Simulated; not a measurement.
Reactions of H₅O₂PSi (`O[SiH2]OP`).

Computed with an electronic-structure code on PBE0-D4/def2-TZVP structures; ΔE is electronic, products minus reactants. CCSD(T)/CBS adds triple-zeta CCSD(T) − MP2 to the extrapolated MP2 energy (def2 sets, frozen cores). This one scheme is used for every species, atoms too. No spin–orbit coupling; open shells (•) take unrestricted orbitals. Spin–orbit coupling would lower the free atoms: a little for O, Si. Bonds to Ge, Se are less sure, by a few kJ/mol each and by 10 to 20 or more in all where they break to atoms, as the def2 sets lack core-valence functions. Scalar relativity is left out up to krypton. One conformer a species, not always the lowest.

(1) Order these by ΔE at CCSD(T)/CBS, lowest first. (An estimate is asked.)
A. `O[SiH2]OP` → `O[SiH2]PO`
B. `O[SiH2]OP` + `[SiH3]C#[C][GeH3]` → `O[SiH2]C#[C][GeH3]` + `[SiH3]OP`
C. `O[SiH2]OP` + CH₃SH → `CSP` + `O[SiH2]O`
D. `O[SiH2]OP` + `[SeH][SiH2][SeH]` → `P[Se][SiH2][SeH]` + `O[SiH2]O`
E. `O[SiH2]OP` → 5 H• + 2 O• + P• + Si•
F. `O[SiH2]OP` + NH₃ → `N[SiH2]OP` + H₂O
G. `O[SiH2]OP` + `[CH3][GeH]([F])[F]` → `F[SiH2]OP` + `[CH3][GeH]([OH])[F]`

Largest T1 diagnostic: 0.013, for `O[SiH2]PO`.

Results:

(1) D (-8.3 kcal/mol), C (-6.0 kcal/mol), G (-3.7 kcal/mol), B (+4.9 kcal/mol), F (+9.6 kcal/mol), A (+25.2 kcal/mol), E (+734.3 kcal/mol).

Wall times of runs on species here (3 to 11 atoms): PBE0-D4/def2-TZVP relaxation (16 runs), 0.8 s to 3.4 min each; PBE0-D4/def2-TZVP vibrational analysis (16 runs), 0.8 s to 7.7 min each. They ran on 2 to 4 threads of various AMD EPYC, Arm Neoverse and Intel Xeon processors (where recorded). Some hosts were shared, so the times are rough. The program was a development build.
